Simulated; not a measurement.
Reactions of C2H5FS, SMILES `CC(F)S`.

Computed with an electronic-structure code on PBE0-D4/def2-TZVP structures; ΔE is electronic, products minus reactants. CCSD(T)/CBS adds triple-zeta CCSD(T) − MP2 to the extrapolated MP2 energy (def2 sets, frozen cores). This one scheme is used for every species, atoms too. Functionals use def2-TZVPP. No spin–orbit coupling; open shells (•) take unrestricted orbitals. Spin–orbit coupling would lower the free atoms: a little for C, F, S. Bonds to Br are less sure, by a few kJ/mol each and by 10 to 20 or more in all where they break to atoms, as the def2 sets lack core-valence functions. Scalar relativity is left out up to krypton. Each species was taken in one conformer, which may not be the lowest.

```tsv
reaction	ωB97X-V (eV)	CCSD(T)/CBS(def2) (eV)
`CC(F)S` + H₂S → `FC(S)S` + CH₄	0.30	0.29
`CC(F)S` + `BCN=C=C` → `BC(C)N=C=C` + `FCS`	0.19	0.17
`CC(F)S` + CH₃OH → `COC(C)S` + H–F	-0.13	-0.24
`CC(F)S` + HBr → `CC(F)Br` + H₂S	0.05	0.04
`CC(F)S` → `[CH2]` (triplet) + `FCS`	4.81	4.71
`CC(F)S` + `N=CO` → `CC(F)OC=N` + H₂S	-0.01	0.03
`CC(F)S` + NH₃ → `CC(N)S` + H–F	0.10	-0.03
`CC(F)S` → `[CH]F` + CH₃SH	4.08	4.02
`CC(F)S` → 2 C• + F• + 5 H• + S•	33.96	33.84
`CC(F)S` + `C[SiH](S)S` → `CS[SiH](C)S` + `FCS`	0.30	0.30
```

Largest T1 diagnostic: 0.018, for `[CH]F`.

Wall-clock times of runs on species here (2 to 14 atoms): PBE0-D4/def2-TZVPP single point (21 runs), 0.15 to 7 s each; PBE0-D4/def2-TZVP vibrational analysis (19 runs), 1.2 s to 4.3 min each. They ran on 2 to 4 threads of various AMD EPYC, Arm Neoverse and Intel Xeon processors (where recorded). Some hosts were shared, so the times are rough. The program was a development build.
